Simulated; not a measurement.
Reactions of CH₇FSi₂, SMILES `C[SiH2][SiH2]F`.

Gas-phase electronic energies from the program, PBE0-D4/def2-TZVP geometries. CBS: MP2 limit from def2 TZ/QZ plus the TZ coupled-cluster correction, frozen cores. This one scheme is used for every species. DFT in def2-TZVPP. For Ge, Se outer-core shells are correlated without core-valence functions, which leaves a few kJ/mol of doubt a bond. Scalar relativity is left out up to krypton. Each species was taken in one conformer, which may not be the lowest.

| reaction | CCSD(T)/CBS(def2) (kJ/mol) |
| --- | --- |
| `C[SiH2][SiH2]F` + `CC(=N)O` → `C/N=C(\C)O` + `F[SiH2][SiH3]` | ? |
| `C[SiH2][SiH2]F` + H₂Se → `C[SiH2][SiH2][SeH]` + H–F | 50 |
| `C[SiH2][SiH2]F` + `B[S][GeH3]` → `BS[SiH2]C` + `F[SiH2][GeH3]` | -33 |
| `C[SiH2][SiH2]F` → `FC[SiH2][SiH3]` | 237 |
| `C[SiH2][SiH2]F` + `C#CC[SiH](F)Cl` → `C#C[SiH2][SiH2]C` + `FC[SiH](F)Cl` | 181 |
| `C[SiH2][SiH2]F` → `F[SiH3]` + `C[SiH]` | ? |
| `C[SiH2][SiH2]F` + `C=CS` → `C=CS[SiH2]C` + `F[SiH3]` | ? |
| `C[SiH2][SiH2]F` + `[CH3][GeH]([Cl])[CH]=O` → `C[SiH2][SiH2]Cl` + `[CH3][GeH]([F])[CH]=O` | 46 |
| `C[SiH2][SiH2]F` + `C[Si](C)(C)F` → `F[SiH2][SiH2]F` + `C[Si](C)(C)C` | 33 |

Q: Fill in the missing values. (An estimate is asked.)

A: the program gave: `C[SiH2][SiH2]F` + `CC(=N)O` → `C/N=C(\C)O` + `F[SiH2][SiH3]`: +72.8 kJ/mol; `C[SiH2][SiH2]F` → `F[SiH3]` + `C[SiH]`: +225.7 kJ/mol; `C[SiH2][SiH2]F` + `C=CS` → `C=CS[SiH2]C` + `F[SiH3]`: -69.6 kJ/mol.

Largest T1 diagnostic: 0.014, for `B[S][GeH3]`.

Wall-clock times of runs on species here (2 to 17 atoms): PBE0-D4/def2-TZVPP single point (24 runs), 0.15 to 8.5 s each on 2 to 4 threads, plus one NVIDIA H100 GPU for one of the runs; PBE0-D4/def2-TZVP vibrational analysis (15 runs), 1.2 s to 7.8 min each on 2 to 4 threads. They ran on various AMD EPYC, Arm Neoverse and Intel Xeon processors (where recorded). Some hosts and some GPUs were shared, and the program was a development build.
